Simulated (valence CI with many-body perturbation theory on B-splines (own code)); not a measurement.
Mc CII: electric-dipole lines

Calculated by relativistic CI+MBPT: four valence electrons over a frozen Dirac-Fock core [Ne], a basis of 11 s, 11 p, 9 d, 7 f, 5 g, 2 h, 1 i functions for each j, with the one-electron correlation potential Σ1 (screened to all orders), the two-electron term Σ2, the three-electron term Σ3, Breit, model QED; selected single and double excitations, second order for the rest (own B-spline code, finite nucleus).

The last digits are not significant, and no measured levels were compared; by estimate large intervals hold to a few tenths of a per cent, small ones and those within an open d or f shell to about a per cent. The start configuration was taken from a lighter ion of the sequence.

Lines 101 to 150 of 245 in falling wavelength, among levels below 636.29 Ry, chosen from the strongest by gf and those to the six lowest levels. Wavelengths and rates use the calculated energies. Electric multipoles are in the length gauge, E1 and E2 with the static RPA response of the core. Weak lines are less certain than strong ones. Lines between different terms over intervals too small for the method are left out, as are lines whose strength nearly cancels. The highest levels of a list are the least certain.

Levels are named by their leading jj configuration (3d3/2^4 stands for four electrons in 3d with j = 3/2), which in mixed levels can hold well under half, so a name can repeat and another be missing. Letters in brackets count levels of one name in rising energy.

```tsv
λ vac (nm)	Upper	Lower	A (s⁻¹)	S (a.u.) with core polarisation	S without
0.3238	(3s 3p1/2 3p3/2 3d3/2) J=2 [a]	(3s 3p1/2^2 3p3/2) J=2	7.68e+11	6.43e-05	6.45e-05
0.3237	(3p1/2^2 3p3/2^2) J=2	(3s^2 3p1/2 3d3/2) J=2	4.00e+12	3.35e-04	3.38e-04
0.3236	(3s 3p1/2 3p3/2 3d5/2) J=2 [b]	(3s^2 3p1/2 3d5/2) J=3	2.83e+13	2.37e-03	2.39e-03
0.3230	(3s 3p1/2 3p3/2 3d3/2) J=2 [d]	(3s^2 3p1/2 3d3/2) J=1	1.11e+14	9.24e-03	9.33e-03
0.3228	(3s 3p1/2 3p3/2 3d5/2) J=3 [c]	(3s^2 3p1/2 3d5/2) J=3	7.38e+12	8.57e-04	8.67e-04
0.3227	(3s 3p1/2 3p3/2 3d3/2) J=1 [a]	(3s 3p1/2^2 3p3/2) J=2	3.19e+12	1.59e-04	1.61e-04
0.3226	(3p1/2^2 3p3/2^2) J=2	(3s 3p1/2^2 3p3/2) J=1	5.84e+13	4.84e-03	4.89e-03
0.3226	(3s 3p1/2 3p3/2 3d5/2) J=4 [c]	(3s^2 3p1/2 3d5/2) J=3	7.75e+13	1.16e-02	1.17e-02
0.3224	(3s 3p1/2 3p3/2^2) J=0	(3s^2 3p1/2 3p3/2) J=1	5.12e+13	8.47e-04	8.55e-04
0.3224	(3s 3p1/2 3p3/2 3d3/2) J=1 [d]	(3s^2 3p1/2 3d3/2) J=1	4.48e+13	2.22e-03	2.24e-03
0.3223	(3s 3p1/2 3p3/2 3d5/2) J=3 [c]	(3s^2 3p1/2 3d5/2) J=2	1.26e+14	1.45e-02	1.47e-02
0.3219	(3s 3p1/2 3p3/2 3d3/2) J=3 [a]	(3s 3p1/2^2 3p3/2) J=2	3.56e+12	4.10e-04	4.14e-04
0.3217	(3s^2 3d3/2^2) J=0 [a]	(3s^2 3p1/2 3d3/2) J=1	8.46e+13	1.39e-03	1.40e-03
0.3217	(3s 3p1/2 3p3/2 3d5/2) J=1 [b]	(3s^2 3p1/2 3d5/2) J=2	5.95e+13	2.93e-03	2.96e-03
0.3217	(3s 3p1/2 3p3/2 3d3/2) J=2 [b]	(3s^2 3p1/2 3d3/2) J=2	7.35e+13	6.04e-03	6.10e-03
0.3215	(3s 3p1/2 3d3/2^2) J=3	(3s 3p1/2^2 3d3/2) J=2	1.51e+13	1.74e-03	1.75e-03
0.3215	(3s 3p1/2 3p3/2^2) J=2 [b]	(3s^2 3p1/2 3p3/2) J=2	9.66e+13	7.93e-03	8.00e-03
0.3215	(3s 3p1/2^2 3p3/2) J=1	(3s^2 3p1/2^2) J=0	4.56e+13	2.24e-03	2.26e-03
0.3210	(3s 3p1/2 3p3/2^2) J=1 [a]	(3s^2 3p1/2 3p3/2) J=2	4.69e+09	2.30e-07	2.44e-07
0.3209	(3p1/2^2 3p3/2 3d3/2) J=1	(3s 3p1/2^2 3d3/2) J=2	2.56e+13	1.25e-03	1.26e-03
0.3206	(3s 3p1/2 3p3/2 3d3/2) J=2 [b]	(3s 3p1/2^2 3p3/2) J=1	1.15e+13	9.36e-04	9.47e-04
0.3205	(3s 3p1/2 3p3/2^2) J=2 [b]	(3s^2 3p1/2 3p3/2) J=1	8.37e+12	6.80e-04	6.88e-04
0.3203	(3s 3p1/2 3p3/2 3d5/2) J=2 [c]	(3s^2 3p1/2 3d5/2) J=3	6.94e+12	5.63e-04	5.68e-04
0.3203	(3p1/2^2 3p3/2^2) J=0	(3s 3p1/2^2 3p3/2) J=1	8.68e+13	1.41e-03	1.42e-03
0.3203	(3s 3p1/2 3p3/2 3d3/2) J=3 [b]	(3s^2 3p1/2 3d3/2) J=2	1.34e+14	1.53e-02	1.54e-02
0.3202	(3s 3p1/2 3p3/2 3d5/2) J=3 [d]	(3s^2 3p1/2 3d5/2) J=3	8.10e+13	9.18e-03	9.27e-03
0.3201	(3p1/2^2 3p3/2 3d3/2) J=2	(3s 3p1/2^2 3d3/2) J=1	9.73e+13	7.88e-03	7.96e-03
0.3200	(3s 3p1/2 3p3/2^2) J=1 [a]	(3s^2 3p1/2 3p3/2) J=1	7.66e+13	3.71e-03	3.75e-03
0.3199	(3s 3p1/2 3p3/2 3d5/2) J=2 [c]	(3s^2 3p1/2 3d5/2) J=2	3.12e+13	2.52e-03	2.54e-03
0.3197	(3s 3p1/2 3p3/2 3d5/2) J=3 [d]	(3s^2 3p1/2 3d5/2) J=2	7.20e+13	8.13e-03	8.22e-03
0.3197	(3s 3p1/2 3p3/2 3d5/2) J=1 [c]	(3s^2 3p1/2 3d5/2) J=2	2.01e+13	9.74e-04	9.83e-04
0.3197	(3p1/2^2 3p3/2 3d3/2) J=1	(3s 3p1/2^2 3d3/2) J=1	3.39e+13	1.64e-03	1.66e-03
0.3194	(3p1/2^2 3p3/2^2) J=2	(3s 3p1/2^2 3p3/2) J=2	1.37e+13	1.10e-03	1.11e-03
0.3193	(3s 3p1/2 3p3/2 3d3/2) J=1 [b]	(3s^2 3p1/2 3d3/2) J=2	1.65e+14	7.95e-03	8.03e-03
0.3191	(3s 3p1/2 3p3/2 3d3/2) J=3 [c]	(3s^2 3p1/2 3d3/2) J=2	1.22e+14	1.37e-02	1.38e-02
0.3190	(3s 3p1/2 3p3/2^2) J=1 [b]	(3s^2 3p1/2 3p3/2) J=2	2.39e+14	1.15e-02	1.16e-02
0.3190	(3p1/2^2 3p3/2 3d3/2) J=3	(3s 3p1/2^2 3d3/2) J=2	2.29e+14	2.56e-02	2.59e-02
0.3189	(3s 3p1/2 3p3/2 3d3/2) J=1 [c]	(3s^2 3p1/2 3d3/2) J=2	1.06e+14	5.08e-03	5.13e-03
0.3187	(3s 3p1/2 3p3/2 3d5/2) J=2 [d]	(3s^2 3p1/2 3d5/2) J=3	1.91e+14	1.52e-02	1.54e-02
0.3183	(3s 3p1/2 3p3/2 3d3/2) J=1 [b]	(3s 3p1/2^2 3p3/2) J=1	1.02e+13	4.87e-04	4.92e-04
0.3182	(3s 3p1/2 3p3/2 3d5/2) J=2 [d]	(3s^2 3p1/2 3d5/2) J=2	5.13e+13	4.08e-03	4.12e-03
0.3181	(3s 3p1/2 3p3/2 3d3/2) J=2 [c]	(3s^2 3p1/2 3d3/2) J=2	4.77e+13	3.79e-03	3.83e-03
0.3179	(3s 3p1/2 3p3/2^2) J=1 [b]	(3s^2 3p1/2 3p3/2) J=1	5.83e+13	2.77e-03	2.80e-03
0.3178	(3s 3p1/2 3p3/2 3d3/2) J=1 [c]	(3s 3p1/2^2 3p3/2) J=1	6.46e+11	3.07e-05	3.11e-05
0.3175	(3s 3p1/2 3p3/2 3d3/2) J=2 [b]	(3s 3p1/2^2 3p3/2) J=2	1.89e+13	1.49e-03	1.50e-03
0.3171	(3s 3p1/2 3p3/2 3d3/2) J=2 [c]	(3s 3p1/2^2 3p3/2) J=1	9.68e+12	7.61e-04	7.67e-04
0.3169	(3s^2 3d3/2^2) J=2	(3s^2 3p1/2 3d3/2) J=1	4.93e+14	3.87e-02	3.92e-02
0.3160	(3s 3p1/2 3p3/2 3d3/2) J=3 [b]	(3s 3p1/2^2 3p3/2) J=2	1.04e+14	1.13e-02	1.15e-02
0.3155	(3s^2 3p3/2 3d3/2) J=3	(3s^2 3p1/2 3p3/2) J=2	1.97e+14	2.14e-02	2.16e-02
0.3151	(3s 3p1/2 3p3/2 3d3/2) J=1 [b]	(3s 3p1/2^2 3p3/2) J=2	8.55e+13	3.96e-03	4.01e-03
```

Timing: the calculation behind this took 3.2 min (wall time) on one thread of Arm Neoverse V2. The host was shared with other jobs, which can slow a run.
